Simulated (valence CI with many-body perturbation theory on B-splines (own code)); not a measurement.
**Energy levels of Ra⁸²⁺**

Calculated by configuration interaction combined with many-body perturbation theory (CI+MBPT): four valence electrons over a frozen Dirac-Fock core [He], radial functions for each j: 9 s, 9 p, 8 d, 6 f, 3 g, 1 h, with the one-electron correlation potential Σ1 (screened to all orders), the two-electron term Σ2, the three-electron term Σ3, Breit, model QED; selected single and double excitations, second order for the rest, scaled by the run's own slope (own B-spline code, finite nucleus).

No measured spectrum was set against this ion. As an estimate, large intervals hold to a few tenths of a per cent, small ones and those within an open d or f shell to about a per cent.

Levels 1 to 40 of 40, with energies above the lowest level, (2s^2 2p1/2^2) J=0. "Leading %" is the weight of the configuration and term that name the level; weights of strongly mixed levels are sums over their largest components and can fall short, so below about 35 % the name and the second component can differ from the true leading terms, or belong to a minority configuration. In the jj column 3d3/2^4 stands for four electrons in 3d with j = 3/2. Lifetimes count E1, E2, E3, M1 and M2 decay at the calculated energies, and are blank where another channel may lead or the interval is too uncertain; long ones can be off by a factor of two.

```csv
No.,Configuration,Term,J,E (× 10³ cm⁻¹),Leading %,Second component,Lifetime,g,Leading jj
1,2s2.2p2,3P,0,0.00,68,32 % 2s2.2p2 1S,,,2s^2 2p1/2^2 (100 %)
2,2s2.2p2,3P,1,25873,100,,5.18 ps,1.455,2s^2 2p1/2 2p3/2 (100 %)
3,2s2.2p2,1D,2,26012,66,34 % 2s2.2p2 3P,454 ps,1.112,2s^2 2p1/2 2p3/2 (100 %)
4,2s.2p3,3P°,2,29160,49,24 % 2s.2p3 5S°,18.7 ps,1.459,2s 2p1/2^2 2p3/2 (100 %)
5,2s.2p3,1P°,1,30062,32,29 % 2s.2p3 3D°,13.5 fs,1.108,2s 2p1/2^2 2p3/2 (100 %)
6,2s2.2p2,3P,2,52220,65,34 % 2s2.2p2 1D,1.42 ps,1.278,2s^2 2p3/2^2 (99 %)
7,2s2.2p2,1S,0,52878,67,32 % 2s2.2p2 3P,1.33 ps,,2s^2 2p3/2^2 (99 %)
8,2s.2p3,5S°,2,54764,51,46 % 2s.2p3 3D°,55.4 fs,1.533,2s 2p1/2 2p3/2^2 (100 %)
9,2s.2p3,3D°,3,55139,100,,58.6 fs,1.274,2s 2p1/2 2p3/2^2 (100 %)
10,2s.2p3,3P°,0,55857,100,,17.4 fs,,2s 2p1/2 2p3/2^2 (100 %)
11,2s.2p3,3S°,1,56087,54,44 % 2s.2p3 3D°,8.79 fs,1.290,2s 2p1/2 2p3/2^2 (100 %)
12,2s.2p3,1D°,2,56136,74,21 % 2s.2p3 3D°,8.96 fs,1.026,2s 2p1/2 2p3/2^2 (100 %)
13,2s.2p3,3P°,1,56188,65,33 % 2s.2p3 1P°,16.3 fs,1.263,2s 2p1/2 2p3/2^2 (100 %)
14,2p4,3P,2,59610,67,32 % 2p4 1D,9.22 fs,1.285,2p1/2^2 2p3/2^2 (99 %)
15,2p4,1S,0,60284,65,34 % 2p4 3P,8.65 fs,,2p1/2^2 2p3/2^2 (99 %)
16,2s.2p3,3P°,2,81729,51,20 % 2s.2p3 5S°,18.0 fs,1.428,2s 2p3/2^3 (100 %)
17,2s.2p3,1P°,1,82623,35,26 % 2s.2p3 3D°,7.39 fs,1.131,2s 2p3/2^3 (100 %)
18,2p4,3P,1,85698,100,,5.95 fs,1.455,2p1/2 2p3/2^3 (100 %)
19,2p4,1D,2,85838,67,33 % 2p4 3P,6.07 fs,1.105,2p1/2 2p3/2^3 (100 %)
20,2p4,3P,0,112370,66,34 % 2p4 1S,4.48 fs,,2p3/2^4 (100 %)
21,2s2.2p.3s,3P°,0,127740,100,,1.73 fs,,2s^2 2p1/2 3s (100 %)
22,2s2.2p.3s,3P°,1,127770,67,33 % 2s2.2p.3s 1P°,1.47 fs,1.282,2s^2 2p1/2 3s (100 %)
23,2s2.2p.3p,3D,1,128680,74,22 % 2s2.2p.3p 1P,106 fs,0.614,2s^2 2p1/2 3p1/2 (100 %)
24,2s2.2p.3p,3P,0,129220,67,32 % 2s2.2p.3p 1S,62.1 fs,,2s^2 2p1/2 3p1/2 (99 %)
25,2s.2p2.3s,5P,1,130800,39,32 % 2s.2p2.3s 3S,1.74 fs,1.969,2s 2p1/2^2 3s (100 %)
26,2s.2p2.3s,3P,0,131210,67,32 % 2s.2p2.3s 1S,1.84 fs,,2s 2p1/2^2 3s (99 %)
27,2s.2p2.3p,3P°,1,131830,33,20 % 2s.2p2.3p 5D°,874 as,1.302,2s 2p1/2^2 3p1/2 (100 %)
28,2s.2p2.3p,3P°,0,131850,54,39 % 2s.2p2.3p 5D°,79.5 fs,,2s 2p1/2^2 3p1/2 (100 %)
29,2s2.2p.3p,3D,2,136560,51,32 % 2s2.2p.3p 1D,53.7 fs,1.132,2s^2 2p1/2 3p3/2 (100 %)
30,2s2.2p.3p,3P,1,136570,49,30 % 2s2.2p.3p 3S,68.9 fs,1.491,2s^2 2p1/2 3p3/2 (100 %)
31,2s2.2p.3d,3F°,2,137210,75,20 % 2s2.2p.3d 1D°,1.82 fs,0.730,2s^2 2p1/2 3d3/2 (100 %)
32,2s2.2p.3d,3D°,1,137440,50,33 % 2s2.2p.3d 1P°,209 as,0.823,2s^2 2p1/2 3d3/2 (100 %)
33,2s2.2p.3d,3P°,2,139210,44,33 % 2s2.2p.3d 3D°,336 as,1.290,2s^2 2p1/2 3d5/2 (93 %)
34,2s2.2p.3d,3F°,3,139260,45,33 % 2s2.2p.3d 1F°,319 as,1.082,2s^2 2p1/2 3d5/2 (100 %)
35,2s.2p2.3p,3P°,2,139660,36,17 % 2s.2p2.3p 5P°,4.11 fs,1.463,2s 2p1/2^2 3p3/2 (93 %)
36,2s.2p2.3p,3D°,1,139700,29,22 % 2s.2p2.3p 1P°,1.03 fs,1.145,2s 2p1/2^2 3p3/2 (100 %)
37,2s.2p2.3d,3D,1,140290,48,33 % 2s.2p2.3d 5F,1.95 fs,0.477,2s 2p1/2^2 3d3/2 (100 %)
38,2s.2p2.3d,3D,2,140340,30,15 % 2s.2p2.3d 3F,1.71 fs,1.082,2s 2p1/2^2 3d3/2 (100 %)
39,2s.2p2.3d,3D,3,142250,39,16 % 2s.2p2.3d 5D,319 as,1.311,2s 2p1/2^2 3d5/2 (100 %)
40,2s.2p2.3d,3D,2,142420,26,24 % 2s.2p2.3d 3F,322 as,1.040,2s 2p1/2^2 3d5/2 (100 %)
```

The ionisation energy to 2s2.2p 2P°_1/2 of the next ion comes out as 27832 eV (NIST: 27830 ± 170 eV (theoretical)). All 40 levels together are meant to be complete up to 142700 × 10³ cm⁻¹.

The run behind this took 16 s on one thread of Arm Neoverse V2. The host was shared with other jobs, which can slow a run.
